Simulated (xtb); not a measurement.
C6H17N2 (SMILES CN(C)CC[NH+](C)C), charge +1, singlet, geometry from GFN2-xTB.

Here is a job for xtb.
```
$ xtb mol.xyz --gfn 2 --chrg 1 --ohess --json

# file mol.xyz
25

C      2.26536916     0.31431462     0.50585846
N      1.15346862     0.23022134    -0.43032181
C      1.60152577     0.54934793    -1.77779462
C      0.49118207    -1.06462411    -0.37062386
C     -0.51658112    -1.16229881     0.78140589
N     -1.60008823    -0.13377182     0.75007207
C     -1.10619707     1.19859853     1.15036394
C     -2.28362164    -0.05975024    -0.55323935
H      1.92338162     0.10696109     1.51771555
H      2.66999186     1.32352024     0.48216367
H      3.06942945    -0.38897791     0.25791456
H      2.34976669    -0.15828131    -2.15279708
H      0.75183778     0.55390119    -2.45936353
H      2.04139884     1.54406109    -1.77095564
H      1.20858733    -1.88864046    -0.22916079
H     -0.01628321    -1.24652824    -1.31913936
H      0.00046733    -1.06361622     1.73693340
H     -0.98095748    -2.14987700     0.74195894
H     -2.29661180    -0.42863635     1.44317985
H     -0.27808226     1.46439091     0.49064056
H     -0.75027345     1.17603757     2.17792389
H     -1.90475567     1.93289970     1.07205403
H     -2.56887089    -1.05433241    -0.89113852
H     -1.62175220     0.39810170    -1.28424377
H     -3.18099985     0.55034198    -0.46776023
```

Task: What does this run give for the HOMO-LUMO gap, harmonic frequencies (imaginary ones negative)?

Result: 
```json
{
 "HOMO-LUMO gap": "7.01 eV",
 "harmonic frequencies (imaginary ones negative)": "53, 79, 150, 200, 221, 222, 256, 282, 322, 381, 391, 411, 429, 444, 587, 799, 814, 916, 965, 996, 1020, 1026, 1032, 1040, 1066, 1072, 1101, 1136, 1165, 1198, 1211, 1249, 1261, 1273, 1297, 1308, 1335, 1353, 1386, 1409, 1420, 1431, 1440, 1442, 1450, 1457, 1467, 1477, 1481, 1489, 1492, 1498, 2860, 2920, 2928, 2993, 3000, 3005, 3010, 3015, 3028, 3040, 3043, 3050, 3054, 3060, 3062, 3070, 3200 cm⁻¹"
}
```
